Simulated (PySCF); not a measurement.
Md⁹⁷⁺: ionisation energy

Md⁹⁷⁺ [He] 2s2 (1S) → Md⁹⁸⁺ [He] 2s1 (2S), as a difference of total energies. All numbers are calculated (PySCF 2.14, scalar relativity by spin-free X2C-1e, in an uncontracted even-tempered set (17 s from 97 bohr⁻², ratio 2.2; 8 p from 150 bohr⁻², ratio 2.4; 5 d from 440 bohr⁻², ratio 2.4; 5 f from 660 bohr⁻², ratio 2.4; 4 g from 990 bohr⁻², ratio 2.4)). Correlated levels: nothing frozen; virtual orbitals above 40 to 60 times the deepest correlated orbital energy dropped. The calculations carry no spin-orbit coupling.

| method | ionisation energy (eV) |
| --- | --- |
| UHF | 41082.1 |
| LDA | 41061.1 |
| PBE | 41100.7 |
| PBE0 | 41096.4 |
| r2SCAN | 41080.6 |
| BLYP | 41099.9 |
| TPSS | 41096.2 |
| MP2 (all electrons) | 41085.6 |
| SCS-MP2 (all electrons) | 41086.2 |

How much does correlation contribute at MP2 (all electrons)?

41085.6 − (41082.1) = 3.5 eV, measured against UHF.

For this ion Breit and QED terms and the two-electron picture change, all absent here, outweigh the differences among the correlated methods.

For comparison: 41000 ± 400 eV (theoretical estimate listed by NIST; NIST Atomic Spectra Database, ionization energies).
